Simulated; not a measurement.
Values are calculated unless marked as measured or tabulated.
Hs+, 107 electrons, occupied as [Rn] 5f14 6d4.75 7s2 7p0.25 (fractional occupations, a model configuration). Level of theory: scalar-relativistic Kohn-Sham, BP86, spin-unpolarised, spherical densities, finite nucleus; Fermi nuclear charge, rms radius 5.97 fm (estimated from 0.836 A^(1/3) + 0.57 fm) (a radial shooting solver on a logarithmic mesh with Libxc functionals).

Local quantities along the radius. ELF = 1/(1 + alpha^2) is the electron localisation function; alpha = (tau - tau_W)/tau_unif compares the Pauli kinetic energy density with that of the uniform gas. tau is taken from the large components.

```
   r/bohr * ELF (the largest magnitude, 1, reaches the edge; | marks zero)
0.0004656 |                                                      *
0.0006411 |                                                      *
  0.00089 |                                                      *
 0.001226 |                                                      *
 0.001688 |                                                      *
 0.002324 |                                                      *
 0.003227 |                                                      *
 0.004444 |                                                     *
  0.00612 |                                                   *
 0.008427 |                                         *
   0.0117 |                      *
  0.01611 |                  *
  0.02219 |                               *
  0.03055 |                                        *
  0.04241 |                                 *
  0.05841 |                  *
  0.08044 |                               *
   0.1108 |                                    *
   0.1538 |                  *
   0.2118 |                                 *
   0.2916 |                                 *
   0.4016 |               *
   0.5575 |                                  *
   0.7678 |                            *
    1.057 |                         *
    1.456 |                         *
    2.021 |                   *
    2.784 |                     *
    3.833 |            *
    5.279 |*
    7.328 *
    10.09 *
```

On this mesh the ELF has minima near r = 0.014, 0.058, 0.15, 0.40 bohr, which separate the shells, and maxima near 0.031 (0.75), 0.094 (0.69), 0.25 (0.71), 0.56 (0.64), 1.2 (0.50), 2.8 (0.40).

Self-consistent cycle (total energy in hartree, residual of the potential): 1: -42518.99720, 2e+01; 2: -42530.35021, 1e+01; 3: -42529.45596, 2e+00; 4: -42528.30317, 2e-01; 5: -42528.32663, 2e-01; 6: -42528.32521, 6e-03; 7: -42528.32714, 3e-04; 8: -42528.32713, 6e-04; 9: -42528.32715, 2e-04; 10: -42528.32715, 4e-05; 11: -42528.32715, 1e-05; 12: -42528.32715, 2e-07; 13: -42528.32715, 3e-08; 14: -42528.32715, 2e-08.

Time and hardware: the run behind this took 0.27 s of wall time on one thread (processor not recorded).
